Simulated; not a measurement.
The same molecule with X = B, Ga, In. PBE0-D4/def2-TZVP geometries, multiplicity 1. Each molecule was computed in one conformer, which needn't be the lowest.

Elements past krypton have def2 core potentials. Scalar relativity is left out up to krypton.

```csv
X,molecule,mean X–C bond length / Å,mean X–F bond length / Å,mean X–Se bond length / Å,HOMO energy (B3LYP/def2-TZVPP) / eV,HOMO–LUMO gap (B3LYP/def2-TZVPP) / eV,HOMO energy (PBE/def2-TZVPP) / eV
Ga,`[CH3][Ga]([F])[SeH]`,1.947,1.762,2.316,-7.20,6.16,-6.30
In,`[CH3][In]([F])[SeH]`,2.128,1.963,2.488,-7.09,5.47,-6.19
```

(1) Give the row for X = B, `CB(F)[SeH]`. (An estimate is asked.)

Results:

(1) Computed: 
```tsv
X	molecule	mean X–C bond length / Å	mean X–F bond length / Å	mean X–Se bond length / Å	HOMO energy (B3LYP/def2-TZVPP) / eV	HOMO–LUMO gap (B3LYP/def2-TZVPP) / eV	HOMO energy (PBE/def2-TZVPP) / eV
B	`CB(F)[SeH]`	1.557	1.330	1.950	-7.27	6.73	-6.38
```

From B to In the mean X–C bond length rises at each step, by 0.571 Å in all; the mean X–F bond length rises at each step, by 0.633 Å in all; the mean X–Se bond length rises at each step, by 0.538 Å in all; the HOMO energy (B3LYP/def2-TZVPP) rises at each step, by 0.18 eV in all; the HOMO–LUMO gap (B3LYP/def2-TZVPP) falls at each step, by 1.26 eV in all; the HOMO energy (PBE/def2-TZVPP) rises at each step, by 0.19 eV in all. Bonds lengthen as the atom grows down the group.

B3LYP here is the variant with VWN-RPA as its local correlation; programs differ in this.

Spin–orbit coupling is left out; it splits and shifts lone-pair levels of the heavy atoms by tenths of an eV.

Positive LUMOs are unbound, so they and the gaps depend on the basis.

Wall-clock times of runs on species here (8 atoms): PBE0-D4/def2-TZVPP single point (3 runs), 1.9 to 5.5 s each on 2 to 4 threads; PBE0-D4/def2-TZVP relaxation (3 runs), 17 to 33 s each on 2 to 4 threads, plus one NVIDIA H100 GPU for one of the runs; PBE0-D4/def2-TZVP vibrational analysis (3 runs), 75 s to 1.9 min each on 2 to 4 threads, plus one NVIDIA H100 GPU for one of the runs. The processor was AMD EPYC 7R13 (where recorded). Some hosts and some GPUs were shared, and the program was a development build.
